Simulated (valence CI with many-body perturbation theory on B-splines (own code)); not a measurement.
Md³⁰⁺: fill in the table

Calculated by configuration interaction combined with many-body perturbation theory (CI+MBPT): three valence electrons over a frozen Dirac-Fock core [Xe] 4f14, a basis of 7 s, 7 p, 8 d, 6 f, 4 g, 1 h functions for each j, with the one-electron correlation potential Σ1, the two-electron term Σ2, the three-electron term Σ3, Breit, model QED; selected CI, second order for the rest, scaled by the run's own slope (own B-spline code, finite nucleus).

No measured spectrum was set against this ion. As an estimate, large intervals hold to a few tenths of a per cent, small ones and those within an open d or f shell to about a per cent. The list stops below the first excitations out of the core.

```
                    Level  E (cm⁻¹)
          (5d3/2^3) J=3/2         0
(5d3/2^2 5d5/2) J=5/2 [a]         ?
    (5d3/2^2 5d5/2) J=3/2    159630
    (5d3/2^2 5d5/2) J=7/2    170680
    (5d3/2^2 5d5/2) J=9/2         ?
    (5d3/2^2 5d5/2) J=1/2    171320
(5d3/2^2 5d5/2) J=5/2 [b]         ?
(5d3/2 5d5/2^2) J=7/2 [a]    315280
    (5d3/2 5d5/2^2) J=9/2    326380
(5d3/2 5d5/2^2) J=3/2 [a]    334740
    (5d3/2 5d5/2^2) J=1/2    340970
(5d3/2 5d5/2^2) J=5/2 [a]    342860
   (5d3/2 5d5/2^2) J=11/2         ?
(5d3/2 5d5/2^2) J=5/2 [b]    362780
(5d3/2 5d5/2^2) J=7/2 [b]         ?
(5d3/2 5d5/2^2) J=3/2 [b]         ?
          (5d5/2^3) J=9/2    493320
          (5d5/2^3) J=3/2    519930
          (5d5/2^3) J=5/2    542210
```

Levels are named by their leading jj configuration (3d3/2^4 stands for four electrons in 3d with j = 3/2), which in mixed levels can hold well under half, so a name can repeat and another be missing. Letters in brackets count levels of one name in rising energy.

**Question.** The levels stand in rising order. What does the calculation give for the missing energies?

**Answer.** (5d3/2^2 5d5/2) J=5/2 [a] 147810; (5d3/2^2 5d5/2) J=9/2 171240; (5d3/2^2 5d5/2) J=5/2 [b] 219930; (5d3/2 5d5/2^2) J=11/2 347020; (5d3/2 5d5/2^2) J=7/2 [b] 363990; (5d3/2 5d5/2^2) J=3/2 [b] 405530.

Timing: the calculation behind this took 62 s of wall time on one thread of Intel Xeon at 2.3 GHz. The host was shared with other jobs, which can slow a run.
